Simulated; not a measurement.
Basis-set extrapolation for `C[SiH2]CB(F)F` (PBE0-D4/def2-TZVP geometry, frozen core). Multiplicity 1, RHF reference.

```json
{"": "HF", "def2-TZVPP": "-592.608958", "def2-QZVPP": "-592.631688"}
{"": "MP2 correlation", "def2-TZVPP": "-1.067159", "def2-QZVPP": "-1.153150"}
{"": "CCSD(T) correlation", "def2-TZVPP": "-1.150572", "def2-QZVPP": "not run"}
```

Energies in hartree. Use E(X) = E(∞) + A·exp(−7.88·√X) for Hartree–Fock and E(X) = E(∞) + B·X^(−2.97) for correlation, with X = 3 and 4, and add CCSD(T) minus MP2 of the smaller set to the MP2 limit.

**Question.** What is the CCSD(T) energy at the basis-set limit?

**Answer.** HF limit: -592.631688 + (-0.022730) × 0.13774 = -592.63482. MP2 limit: -1.153150 + (-0.085991) × 0.74074 = -1.21685. Higher-order term: -1.150572 − (-1.067159) = -0.08341. Total: -593.93508 hartree, 4.78 eV below CCSD(T)/def2-TZVPP.

Wall-clock times of runs on this molecule (13 atoms): MP2/def2-QZVPP single point, 3.2 s; PBE0-D4/def2-TZVP relaxation, 25 s. They ran on one NVIDIA H100 GPU, with 2 threads of AMD EPYC 7R13. The hosts and some GPUs were shared, and the program was a development build.
